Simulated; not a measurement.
Consider the ligand exchange at the Si–N bond: `[SiH3]/N=C\[SeH]` + `OB(O)[TeH]` → `OB(O)[Te][SiH3]` + `N=C[SeH]`.

Gas-phase electronic energies from the program, PBE0-D4/def2-TZVP geometries. CBS: MP2 limit from def2 TZ/QZ plus the TZ coupled-cluster correction, frozen cores. Functionals use def2-TZVPP. B3LYP here is the variant with VWN-RPA as its local correlation; programs differ in this. Elements past krypton have def2 core potentials. For Se, Te outer-core shells are correlated without core-valence functions, which leaves a few kJ/mol of doubt a bond. Scalar relativity is left out up to krypton. Each species was taken in one conformer, which may not be the lowest.

`[SiH3]/N=C\[SeH]`:

Cartesian coordinates in Å:
```
Si -0.734 0.706 1.238
N 0.752 0.283 0.454
C 0.988 -0.331 -0.605
Se -0.308 -1.079 -1.836
H -0.719 0.093 2.587
H -0.774 2.184 1.353
H -1.945 0.239 0.500
H 2.011 -0.508 -0.950
H 0.729 -1.588 -2.741
```

`OB(O)[TeH]`:

Cartesian coordinates in Å:
```
O 0.045 1.439 0.097
B 0.418 0.139 0.100
O 1.719 -0.123 0.368
Te -0.992 -1.509 -0.306
H -0.881 1.587 -0.096
H 1.966 -1.048 0.366
H -2.275 -0.485 -0.529
```

`OB(O)[Te][SiH3]`:

Cartesian coordinates in Å:
```
O 0.488 -1.502 -0.587
B -0.047 -0.552 -1.391
O -0.118 -0.750 -2.728
Te -0.875 1.369 -0.721
Si -0.142 1.140 1.642
H 0.457 -1.294 0.352
H 0.228 -1.612 -2.986
H -1.202 1.643 2.549
H 0.085 -0.305 1.947
H 1.125 1.861 1.922
```

`N=C[SeH]`:

Z-matrix (Å, degrees):
```
C
Se 1 1.903
N 1 1.257 2 119.6
H 1 1.094 2 114.0 3 180.0
H 2 1.468 1 94.0 3 -180.0
H 3 1.018 1 111.3 2 -180.0
```

```tsv
level	ΔE (kcal/mol)
B3LYP	-3.5
HF/def2-TZVPP	-3.3
```

What does CCSD(T)/CBS give? (Best estimate.)

Computed: -5.5 kcal/mol. The listed levels differ from it by 2.0, 2.2 kcal/mol.

Largest T1 diagnostic among the species: 0.013.

In def2-TZVPP, CCSD(T) changes the Hartree–Fock value by −1.5 kcal/mol (the triples alone add −0.0 kcal/mol) and MP2 changes it by −1.9 kcal/mol.

CCSD(T)/CBS has its own doubt, a few kJ/mol and more with outer-core shells, so smaller differences from it don't rank the levels.

Wall-clock times of runs on species here (6 to 10 atoms): PBE0-D4/def2-TZVPP single point (4 runs), 1.5 to 3.2 s each; PBE0-D4/def2-TZVP relaxation (4 runs), 13 to 92 s each; PBE0-D4/def2-TZVP vibrational analysis (3 runs), 45 s to 2.5 min each; CCSD(T)/def2-TZVPP single point (4 runs), 23 s to 3.4 min each. They ran on 2 to 4 threads of various AMD EPYC and Arm Neoverse processors (where recorded). Some hosts were shared, so the times are rough. The program was a development build.
